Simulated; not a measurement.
System: ReF₃, net charge 0, quintet state. The spin state was set by rule; other spins were not relaxed. 
Structure (B3LYP-D3(BJ)/def2-TZVP minimum search):
```xyz
4

Re    -0.0398    -0.0684     0.0009
F      1.7655     0.4943    -0.0071
F     -0.4449     1.7785    -0.0244
F     -0.9893    -1.7025     0.0236
```
Charge 0, spin multiplicity 5.

Wanted: vertical ionisation energy (to the quartet state of charge +1; each state is the SCF solution reached for its spin), in eV. Valence correlation only, unless marked. Open shells are spin-unrestricted. No spin-orbit coupling. Frozen are the shells of the preceding noble gas and the d and f shells that filled before the atom's block. In def2 rows, elements after Kr have scalar-relativistic effective core potentials. 

```
level               program  vertical ionisation energy (eV)
------------------  -------  -------------------------------
PBE/def2-TZVPD      unnamed                             9.45
r2SCAN/def2-TZVPD   unnamed                             9.76
B3LYP/def2-TZVPD    unnamed                       (withheld)
BHLYP/def2-TZVPD    unnamed                            10.28
wB97X-V/def2-TZVPD  unnamed                             9.85
B2PLYP/def2-TZVPD   unnamed                             9.72
SCS-MP2/def2-SVPD   unnamed                       (withheld)
CCSD/def2-SVPD      unnamed                            10.21
```

**Question.** Fill in the missing entries.

**Answer.** 
- B3LYP/def2-TZVPD, vertical ionisation energy (eV): 9.88
- SCS-MP2/def2-SVPD, vertical ionisation energy (eV): 9.82
